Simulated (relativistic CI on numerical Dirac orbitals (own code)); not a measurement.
These numbers are calculated, not measured: Dirac-Coulomb-Breit CI, separate exchange-only KLI orbitals for each configuration, model QED (radiative potential, 1s self-energy scaled to tabulated hydrogen-like ionisation energies up to Z = 110 and extrapolated), unscaled Slater integrals (own radial code, finite nucleus).

The strongest absorption lines from the ground level of an ion, among the configurations computed and to levels below about 2880 eV (vacuum wavelength in Å, gf): 6.9463 (0.00052), 7.0692 (0.00095), 10.393 (0.61).

(1) Which ion is it?
A. Es⁷⁷⁺
B. Mc⁹¹⁺
C. Mc⁹⁵⁺
D. Mc⁹³⁺

Results:

(1) D. Mc⁹³⁺ has 22 electrons and the ground level 3s2 3p6 3d4 3P_0; the strongest line goes to 3s2 3p5 3d5 3D°_1. The pattern of lines fixes the number of electrons, and along that sequence the line energies rise steadily with the charge (about as its square where n changes within one kind of shell, about linearly where n is kept but much faster in heavy ions where fine structure, which grows about as Z⁴, sets the gap, and irregularly where shells cross), which fixes Z. Configurations outside the model, such as inner-shell arrays, can give stronger lines. At this charge energies of transitions that change n are usually good to better than 1 %, and those within a shell (Δn = 0) to a few per cent.

LS names give the leading component of a level, which can be under half, so a name can repeat, a term be missing and a line seem to break the LS rules.

The calculation behind this took 1.6 s (wall time) on one thread (processor not recorded).
